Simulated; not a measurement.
The numbers below are computed, except where a source is named.
All-electron atom: Mc in [Rn] 5f14 6d10 7s2 7p3 (a chosen configuration; the ground configuration is not known). Level of theory: Dirac Kohn-Sham, LDA (Slater exchange, Perdew-Wang correlation), spin-unpolarised, spherical densities, finite nucleus; open shells are shared between the two j in proportion to 2j + 1; Fermi nuclear charge, rms radius 6.1 fm (estimated from 0.836 A^(1/3) + 0.57 fm) (a radial shooting solver on a logarithmic mesh with Libxc functionals).

Unscreened Slater integrals over Kohn-Sham orbitals (eV). Large and small components are both included.

integral,value
"F0(7p3/2,7p3/2)",6.8569
"F2(7p3/2,7p3/2)",3.6333
"F0(7p3/2,7p1/2)",7.8948
"G2(7p3/2,7p1/2)",3.3201
"F0(7p3/2,7s1/2)",8.2647
"G1(7p3/2,7s1/2)",3.1637
"F0(7p3/2,6d5/2)",8.6101
"F2(7p3/2,6d5/2)",2.6002
"G1(7p3/2,6d5/2)",1.0241
"G3(7p3/2,6d5/2)",0.83028
"F0(7p1/2,7p1/2)",9.8331
"F0(7p1/2,7s1/2)",10.685
"G1(7p1/2,7s1/2)",7.0909
"F0(7p1/2,6d5/2)",11.630
"G3(7p1/2,6d5/2)",2.6470
"F0(7s1/2,7s1/2)",11.853
"F0(7s1/2,6d5/2)",13.316
"G2(7s1/2,6d5/2)",4.7360
"F0(6d5/2,6d5/2)",16.142
"F2(6d5/2,6d5/2)",8.6171
"F4(6d5/2,6d5/2)",5.8072

Run time: the calculation behind this needed 0.23 s on one thread (processor not recorded).
